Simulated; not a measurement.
Reaction (ligand exchange at a Zn–F bond): `[F][ZnH]` + `[OH][GeH3]` → `[ZnH][O][GeH3]` + H–F

Program: an electronic-structure code. Geometries: PBE0-D4/def2-TZVP. ΔE: electronic, gas phase. CCSD(T)/CBS adds triple-zeta CCSD(T) − MP2 to the extrapolated MP2 energy (def2 sets, frozen cores). This one scheme is used for every species. Functionals use def2-TZVPP. B3LYP here is the variant with VWN-RPA as its local correlation; programs differ in this. For Ge outer-core shells are correlated without core-valence functions, which leaves a few kJ/mol of doubt a bond. Scalar relativity is left out up to krypton.

`[F][ZnH]`:

```xyz
3

F    -1.310    1.019    0.172
Zn    0.064   -0.049   -0.008
H     1.246   -0.970   -0.163
```

`[OH][GeH3]`:

```xyz
6

O    -1.342    0.285    0.040
Ge    0.399   -0.030   -0.184
H    -1.644    0.073    0.925
H     0.670    0.366   -1.638
H     0.698   -1.522    0.059
H     1.219    0.829    0.797
```

`[ZnH][O][GeH3]`:

```xyz
7

Zn    1.206   -0.427    1.692
O     0.805    0.078    0.051
Ge   -0.607    0.259   -0.980
H     1.622   -0.848    3.084
H    -1.826   -0.462   -0.361
H    -0.922    1.760   -1.134
H    -0.277   -0.359   -2.352
```

H–F:

```xyz
2

F    -0.239   -0.278   -0.278
H     0.239    0.278    0.278
```

```tsv
level	ΔE (kJ/mol)	difference from CCSD(T)/CBS
LDA (SPW92)	23.2	2.6
r2SCAN-D4	27.9	7.3
B97M-V	30.3	9.7
PBE0-D4	25.5	4.9
B3LYP-D4	27.8	7.2
PBE	31.9	11.3
revPBE	34.4	13.8
r2SCAN0	26.5	5.9
MP2/def2-SVP	9.6	-11.0
SCS-MP2/def2-QZVPP	19.7	-0.9
CCSD(T)/CBS	20.6	0
```

Largest T1 diagnostic among the species: 0.018.

In def2-TZVPP, CCSD(T) changes the Hartree–Fock value by −14.9 kJ/mol (the triples alone add −2.5 kJ/mol) and MP2 by −20.1 kJ/mol. From PBE to PBE0 (25 % exact exchange), in def2-TZVPP and without D4, ΔE moves by −3.4 kJ/mol. Leaving LDA and LC-ωPBE aside and taking each functional with its dispersion term where it has one, the values, not all of them listed here, spread over 9.6 kJ/mol, from PBE-QIDH to B97M-V. LDA lies −8.7 kJ/mol from PBE without D4.

Wall-clock times of runs on species here (2 to 7 atoms): CCSD(T)/def2-SVP single point (2 runs), 0.15 to 0.45 s each; B3LYP-D4/def2-TZVPP single point (4 runs), 0.25 to 4.4 s each; r2SCAN-D4/def2-TZVPP single point (4 runs), 0.5 to 3.8 s each; CCSD(T)/def2-TZVPP single point (2 runs), 0.25 to 2.5 s each; PBE0-D4/def2-TZVP relaxation (4 runs), 0.76 to 45 s each; CCSD(T)/def2-QZVPP single point (2 runs), 0.75 to 29 s each. They ran on 2 to 4 threads of various AMD EPYC and Intel Xeon processors (where recorded). Some hosts were shared with other jobs. The program was a development build.
